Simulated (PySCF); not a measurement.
NMR data simulated for an unnamed compound:

1H NMR (600 MHz, computed): δ 4.27 (qq, J = 6.8, 5.8 Hz, 1H), 1.55 (br s, 1H), 1.47 (dq, J = 6.8, 1.0 Hz, 3H).

13C{1H} NMR (computed): δ 135.0 (C, q, J = 351.3 Hz), 73.0 (CH, q, J = 30.3 Hz), 16.9 (CH3).

Method: couplings computed with B3LYP/pcJ-1 (spin–dipole term only in couplings to heteroatoms), coordinates at the GFN2-xTB level, NMR shieldings at PBE0/pcSseg-1/GIAO, in PySCF (rapidly exchanging positions averaged, no relativistic terms, isolated molecule, a single conformation).

References, each an isolated molecule treated in the same way: TMS for 1H and 13C.

Q: Which of these does the molecule contain: an S-methyl group, an OH group, a (CH3)2CH unit, a vinyl group CH=CH2, a CF3 group?

A: 
- An S-methyl group: no.
- An OH group: yes (δH 1.55 (br s)).
- A (CH3)2CH unit: no.
- A vinyl group CH=CH2: no.
- A CF3 group: yes (δC 135.0).

The data belong to SMILES C[C@H](O)C(F)(F)F, C3H5F3O; they needn't prove each group on their own.

Carbon signals by region: 1 in the sp2 and nitrile region (100–160 ppm), 1 at 50–100 ppm, 1 below 50 ppm.

The OH or NH signal is concentration- and solvent-dependent in practice; the value given is the gas-phase one. Common functionals overestimate the size of one-bond C–F couplings by tens of Hz; these are unscaled. Multiplet labels drop couplings under 1 Hz and merge nearly equal ones. Unscaled 3J(H,H) at this level run about 10 % above measured values. Shifts are as computed. Against solution values, carbons near 30 ppm lie about +3 ppm off and those near 130 ppm about +5 ppm. Of 1211 compounds with measured shifts, 218 miss one by over three times the rms of a fit or turn the order of signals round; such compounds aren't used in these exercises.

Wall time of the runs with 12 atoms in the input: PBE0/pcSseg-1 NMR shielding, 14 s; B3LYP/pcJ-1 indirect spin-spin coupling, 62 s. They ran on one thread (processor not recorded). The times give a sense of scale, and aren't a controlled comparison.
